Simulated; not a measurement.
Values are calculated unless marked as measured or tabulated.
All-electron atom: No2+ in [Rn] 5f14.

Code: a radial shooting solver on a logarithmic mesh with Libxc functionals. Model: scalar-relativistic Kohn-Sham, LDA (Slater exchange, Perdew-Wang correlation), spin-polarised, spherical densities, finite nucleus; Fermi nuclear charge, rms radius 5.9 fm (estimated from 0.836 A^(1/3) + 0.57 fm).

Energy parts (eV):
| part | energy |
|---|---|
| total | -993855.52 |
| kinetic | 1227679.46 |
| electron-nucleus | -2569803.03 |
| Hartree | 363344.05 |
| exchange-correlation | -15075.99 |

Orbitals (lengths in bohr, moments of r in powers of bohr; r(max) is where P^2 peaks):
orbital  occ.  eigenvalue (eV)    r(max)
1s          2        -149845.9  0.006640
2s          2        -29207.95   0.04087
2p          6        -23266.67   0.03613
3s          2        -7616.835    0.1167
3p          6        -6005.198    0.1222
3d         10        -4822.944    0.1004
4s          2        -2058.956    0.2586
4p          6        -1534.824    0.2817
4d         10        -1084.583    0.2841
4f         14        -634.7618    0.2419
5s          2        -487.3826    0.5233
5p          6        -317.5896    0.5882
5d         10        -161.7939    0.6544
5f         14         -21.2230    0.7855
6s          2         -79.2997     1.096
6p          6         -41.1339     1.351
6d          0         -13.1367     2.068
7s          0         -16.2266     2.758

The highest occupied level is 5f at -21.223 eV. For comparison, the ionisation energy in NIST's Atomic Spectra Database is 25.8 eV (semi-empirical). In exact Kohn-Sham theory the highest level is minus the ionisation energy, but local and semilocal functionals leave it too shallow, through self-interaction and a potential that decays too fast; potentials with the right tail come closer. The density falls to 0.001 e/bohr^3 at r = 3.42 bohr. The electron density at the nucleus is 1.629e+07 e/bohr^3 (large components only).

Beside tabulated values, note that scalar-relativistic runs lack spin-orbit coupling.

The run behind this took 0.34 s on one thread of Arm Neoverse V2. The host was shared with other jobs.
